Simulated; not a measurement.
Reactions of `C#[C][GeH2][SiH3]`.

Gas-phase electronic energies from the program, PBE0-D4/def2-TZVP geometries. CCSD(T)/CBS adds triple-zeta CCSD(T) − MP2 to the extrapolated MP2 energy (def2 sets, frozen cores). This one scheme is used for every species. DFT in def2-TZVPP. For Ga, Ge outer-core shells are correlated without core-valence functions, which leaves a few kJ/mol of doubt a bond. Scalar relativity is left out up to krypton. One conformer a species, not always the lowest.

```
                                                                       reaction  ωB97M-V (kJ/mol)  ωB97X-V (kJ/mol)  PBE-D4 (kJ/mol)  CCSD(T)/CBS(def2) (kJ/mol)
                                 `C#[C][GeH2][SiH3]` → `C#[C][GeH3]` + `[SiH2]`               247               263              265                         254
                                   `C#[C][GeH2][SiH3]` → `C#C[SiH3]` + `[GeH2]`               157               174              172                         170
`C#[C][GeH2][SiH3]` + `B[Si](C)(F)Cl` → `C#[C][GeH2][Cl]` + `B[Si](C)(F)[SiH3]`                67                61               57                          66
                            `C#[C][GeH2][SiH3]` + H–F → `C#CF` + `[SiH3][GeH3]`               145               141              134                         166
                          `C#[C][GeH2][SiH3]` + H–F → `[F][GeH2][SiH3]` + `C#C`               -37               -40              -31                         -25
                                      `C#[C][GeH2][SiH3]` → `[SiH3]C#[C][GeH3]`               -19               -18              -11                         -19
              `C#[C][GeH2][SiH3]` + `O[SiH3]` → `[SiH3][O][GeH2][SiH3]` + `C#C`               -16               -18              -10                         -14
                                        `C#[C][GeH2][SiH3]` → `C#C[SiH2][GeH3]`               -19               -18              -22                         -18
           `C#[C][GeH2][SiH3]` + `[NH2][GaH2]` → `C#[C][GeH2][GaH][NH2]` + SiH₄               -24               -21              -22                         -26
     `C#[C][GeH2][SiH3]` + `[OH][Ge][Cl]` → `[SiH3][O][Ge][Cl]` + `C#[C][GeH3]`               -78               -77              -56                         -78
```

Largest T1 diagnostic: 0.014, for `[NH2][GaH2]`.

Wall-clock times of runs on species here (2 to 13 atoms): PBE-D4/def2-TZVPP single point (22 runs), 0.2 to 3.7 s each on 2 to 4 threads, plus one NVIDIA H100 GPU for one of the runs; B97M-V/def2-TZVPP single point (17 runs), 0.45 to 13 s each on 2 to 4 threads; PBE0-D4/def2-TZVP relaxation (22 runs), 0.76 to 99 s each on 2 to 4 threads, plus one NVIDIA H100 GPU for one of the runs; PBE0-D4/def2-TZVP vibrational analysis (17 runs), 0.9 s to 2.4 min each on 2 to 4 threads. They ran on various AMD EPYC and Arm Neoverse processors (where recorded). Some hosts and some GPUs were shared with other jobs. The program was a development build.
